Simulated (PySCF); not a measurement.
## Computed properties of Al(H)2(OH)(OH2) (AlH₅O₂), SMILES O.[OH][AlH2] (of its parts, which are bonded in the computed structure), neutral, multiplicity 1

Al(H)2(OH)(OH2) (AlH5O2), SMILES O.[OH][AlH2] (of its parts, which are bonded in the computed structure), neutral, multiplicity 1. Geometry: r2SCAN-D4/def2-TZVP. The values are those of a single conformer. All values are computed for the isolated molecule unless a solvent is named; none is compared with measurement here.

**Structure.** All 18 harmonic modes at r2SCAN-D4/def2-TZVP (PySCF) are real, so it is a minimum.

**Vibrations.** The strongest infrared lines (harmonic, unscaled, degenerate partners summed) lie at 634 cm⁻¹ (398 km/mol, H 79 %, O 11 %, Al 10 %), 1874 cm⁻¹ (302 km/mol, H 96 %), 834 cm⁻¹ (260 km/mol, H 67 %, Al 24 %, O 10 %). The softest mode is at 165 cm⁻¹ and the zero-point energy is 32.8 kcal/mol.

**Electronic structure.** B3LYP/def2-TZVPD (PySCF) places the frontier levels at -7.29 and -0.99 eV, a gap of 6.30 eV, and gives a dipole moment of 2.88 D and a mean polarisability of 42.9 bohr³.

**Excitations.** TDA-PBE0/def2-SVPD (PySCF) has S1 at 5.93 eV (209 nm, f = 0.009, weak); the most intense of the 10 singlets computed lies at 7.96 eV (f = 0.18). T1 (TDA) is at 5.67 eV, 0.26 eV under S1. No vertical singlet excitation falls in the visible range (under 3.1 eV).

**NMR.** GIAO shifts at HF/pcSseg-2 (PySCF) (non-relativistic, atoms alike by connectivity averaged): ¹H from 1.3 to 4.9 ppm against TMS.
